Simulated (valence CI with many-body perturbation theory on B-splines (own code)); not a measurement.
Values are calculated unless marked as measured or tabulated.
# Level structure of No89+

Method: valence CI with perturbative core correlation (CI+MBPT): three valence electrons over a frozen Dirac-Fock core [Ne], a basis of 11 s, 11 p, 10 d, 8 f, 5 g, 2 h functions for each j, with the one-electron correlation potential Σ1, the two-electron term Σ2, the three-electron term Σ3, Breit, model QED; selected CI, second order for the rest, scaled by the run's own slope (own B-spline code, finite nucleus).

No measured spectrum was set against this ion. As an estimate, large intervals hold to a few tenths of a per cent, small ones and those within an open d or f shell to about a per cent.

Levels 136 to 157 of 157, with energies above the lowest level, (3s^2 3p1/2) J=1/2. "Leading %" is the weight of the configuration and term that name the level; weights of strongly mixed levels are sums over their largest components and can fall short, so below about 35 % the name and the second component can differ from the true leading terms, or belong to a minority configuration. In the jj column 3d3/2^4 stands for four electrons in 3d with j = 3/2.

```
No.  Configuration  Term     J  E (× 10³ cm⁻¹)  Leading %              Leading jj      g
136          3p3d²   ²F°   7/2           59191         50   3p3/2 3d5/2^2 (100 %)  1.214
137          3p3d²   ⁴F°   9/2           59228         54   3p3/2 3d5/2^2 (100 %)  1.195
138         3s3p4p    ⁴P   1/2           59263         44  3s 3p1/2 4p1/2 (100 %)  1.891
139          3p3d²   ²P°   1/2           59416         64   3p3/2 3d5/2^2 (100 %)  0.986
140            3d³    ²D   5/2           59469         54   3d3/2^2 3d5/2 (100 %)  1.172
141          3p3d²   ²F°   7/2           59584         51   3p3/2 3d5/2^2 (100 %)  1.168
142          3p3d²   ²D°   5/2           59630         59   3p3/2 3d5/2^2 (100 %)  1.143
143          3p3d²   ²P°   3/2           59635         66   3p3/2 3d5/2^2 (100 %)  1.260
144          3p3d²   ²P°   3/2           59790         50    3p3/2 3d5/2^2 (99 %)  1.244
145          3p²4s    ⁴P   1/2           60625         45       3p1/2^2 4s (99 %)  1.979
146          3p²4p   ²P°   1/2           61528         47    3p1/2^2 4p1/2 (99 %)  0.644
147            3d³    ⁴F   7/2           61851         74   3d3/2 3d5/2^2 (100 %)  1.125
148            3d³    ⁴F   9/2           61900         46   3d3/2 3d5/2^2 (100 %)  1.108
149            3d³    ²H  11/2           61996        100   3d3/2 3d5/2^2 (100 %)  1.064
150            3d³    ⁴P   3/2           62004         40   3d3/2 3d5/2^2 (100 %)  1.068
151            3d³    ⁴P   5/2           62037         46   3d3/2 3d5/2^2 (100 %)  1.320
152            3d³    ²P   1/2           62042         55   3d3/2 3d5/2^2 (100 %)  1.549
153            3d³    ²F   7/2           62146         72   3d3/2 3d5/2^2 (100 %)  1.055
154            3d³    ²F   5/2           62176         50   3d3/2 3d5/2^2 (100 %)  1.052
155            3d³    ²D   3/2           62467         86   3d3/2 3d5/2^2 (100 %)  0.822
156          3s²4p   ²P°   3/2           62837         99       3s^2 4p3/2 (99 %)  1.319
157          3s²4d    ²D   3/2           63846         99       3s^2 4d3/2 (99 %)  0.785
```

Cost: the calculation behind this took 52 s on one thread of Intel Xeon Platinum 8559C (Emerald Rapids). The host was shared with other jobs.
